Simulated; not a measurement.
The numbers below are computed, except where a source is named.
Charge is removed step by step from the 7p (averaged over the sub-levels emptied) level of neutral oganesson, starting from [Rn] 5f14 6d10 7s2 7p6. Code: a radial shooting solver on a logarithmic mesh with Libxc functionals. Model: Dirac Kohn-Sham, PBE, spin-unpolarised, spherical densities, finite nucleus; Fermi nuclear charge, rms radius 6.14 fm (estimated from 0.836 A^(1/3) + 0.57 fm).

removed (e)  E - E(0) (eV)  eigenvalue (eV)  E minus straight line (eV)
0                    0.000           -8.539                       0.000
0.125                1.123           -9.428                      -0.407
0.25                 2.358          -10.335                      -0.702
0.375                3.707          -11.258                      -0.882
0.5                  5.173          -12.198                      -0.946
0.625                6.757          -13.152                      -0.892
0.75                 8.462          -14.121                      -0.717
0.875               10.288          -15.104                      -0.420
1                   12.238          -16.100                       0.000

Removing the whole electron costs 12.238 eV by Delta-SCF, against 8.539 eV from minus the eigenvalue at the starting occupation. Slater's transition state (half an electron removed) gives 12.198 eV. Integrating minus the eigenvalue over the occupation (Janak's theorem) gives 12.238 eV. The mean slope of the eigenvalue, de/dn, is 7.56 eV per electron.

Timing: 9 timed runs behind this needed 0.21 to 0.23 s of wall time each (median 0.23 s), on one thread (processor not recorded).
